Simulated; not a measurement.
`N[SiH](Cl)O[SiH3]` + HCl → `N[SiH](Cl)Cl` + `O[SiH3]` at 500 K and 1 bar (ligand exchange at the Si–O bond).

Computed with an electronic-structure code on PBE0-D4/def2-TZVP structures; ΔE is electronic, products minus reactants. CCSD(T)/CBS is the MP2 limit (def2-TZVPP, def2-QZVPP) plus CCSD(T) − MP2 in def2-TZVPP, frozen cores. This one scheme is used for every species. Each species was taken in one conformer, which may not be the lowest.

```csv
species,CCSD(T)/CBS energy (Eh),H − E (kJ/mol),S (J/(mol·K))
`N[SiH](Cl)O[SiH3]`,-1171.60384,230.9,467.3
HCl,-460.38127,32.5,201.9
`N[SiH](Cl)Cl`,-1265.28357,139.5,380.7
`O[SiH3]`,-366.69042,127.4,292.9
```

H − E and S are ideal-gas, rigid-rotor, harmonic terms from PBE0-D4/def2-TZVP, for one conformer and one mirror image of each species. 1 Eh = 2625.50 kJ/mol, R = 8.31446 J/(mol·K).

Q: By hand: ΔE, ΔH, ΔS and ΔG.

A: ΔE = (-1265.28357) + (-366.69042) − (-1171.60384) − (-460.38127) = 0.01112 Eh = 29.2 kJ/mol. Δ(H − E) = 139.5 + 127.4 − 230.9 − 32.5 = 3.5, so ΔH = 32.7 kJ/mol. ΔS = 380.7 + 292.9 − 467.3 − 201.9 = 4.4 J/(mol·K). ΔG = 32.7 − 500 × (4.4)/1000 = 30.5 kJ/mol.

Q: By hand: the equilibrium constant, and the temperature at which ΔG would vanish if ΔH and ΔS stayed fixed.

A: log₁₀ K = −ΔG/(RT ln 10) = -3.2. ΔG = 0 at ΔH/ΔS = 7432 K, far beyond where these terms or the molecules hold.

The number of gas molecules stays the same, so ΔS is small and ΔH decides. A doubt of 5 kJ/mol in ΔE shifts log₁₀ K by 0.5 here. Other conformers and mirror images would add mixing entropy, several J/(mol·K) or more a flexible species. Modes under 60 cm⁻¹, often nearly free rotors, make the harmonic entropy too high. These are equilibria of isolated gas molecules and say nothing of rates. Largest T1 diagnostic: 0.011 (customary marks: 0.02 for closed shells, 0.045 for open ones).

Wall-clock times of runs on species here (2 to 11 atoms): CCSD(T)/def2-QZVPP single point, 0.95 s on 2 threads; PBE0-D4/def2-TZVP vibrational analysis (4 runs), 1.5 to 90 s each on 2 threads, plus one NVIDIA H100 GPU for one of the runs. The processor was AMD EPYC 7R13 (where recorded). Some hosts and some GPUs were shared, so the times are rough. The program was a development build.
